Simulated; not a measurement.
Ideal-gas functions of `FCO[SiH3]` at 298.15 K and 1 bar, from a frequency run at PBE0-D4/def2-TZVP.

Molar mass 80.13 g/mol, point group C1 (symmetry number 1), electronic degeneracy 1, moments of inertia 34.231, 147.277, 166.933 u Å². Harmonic wavenumbers (cm⁻¹, unscaled): 72, 112, 210, 536, 714, 736, 771, 939, 959, 964, 1052, 1170, 1223, 1290, 1448, 1530, 2217, 2248, 2263, 3026, 3111.

Use S(trans) = R[1.5 ln M + 2.5 ln T − 1.1517]; rotational temperatures θ = 24.2544 K / I; S(rot) = R[ln(√π/σ · √(T³/θAθBθC)) + 1.5]; for each mode x = 1.438777 ν̃/T, S = R[x/(eˣ − 1) − ln(1 − e⁻ˣ)] and H = RT x/(eˣ − 1); 1 cm⁻¹ = 0.0119627 kJ/mol; R = 8.31446 J/(mol·K).

Question: By hand: the entropy, in J/(mol·K).

Answer: Translation 163.5. Rotation: θ = 0.7086, 0.1647, 0.1453 K, giving 105.2. Vibration, mode by mode: 17.15, 13.53, 8.55, 2.40, 1.21, 1.11, 0.97, 0.50, 0.46, 0.45, 0.32, 0.20, 0.16, 0.12, 0.06, 0.04, 0.00, 0.00, 0.00, 0.00, 0.00, in all 47.2. Electronic 0.0. Sum 315.9 J/(mol·K).

Question: By hand: H − E and G − E in kJ/mol, counted from the electronic energy.

Answer: Zero-point energy ½ × 26591 × 0.0119627 = 159.1; thermal vibration 7.2; translation, rotation and pV give 4 RT = 9.9. H − E = 176.2 kJ/mol, and G − E = 176.2 − 298.15 × 315.9/1000 = 82.0 kJ/mol.

Vibration gives 15 % of the entropy, 30.7 J/(mol·K) of it from the modes under 150 cm⁻¹: soft modes count most, and the harmonic formula is weakest for them. The sum counts one conformer and one mirror image; others add a mixing term.

Wall-clock times of runs on this molecule (9 atoms): PBE0-D4/def2-TZVP relaxation, 45 s; PBE0-D4/def2-TZVP vibrational analysis, 2 min. They ran on 2 threads of Arm Neoverse V1. The hosts were shared with other jobs. The program was a development build.
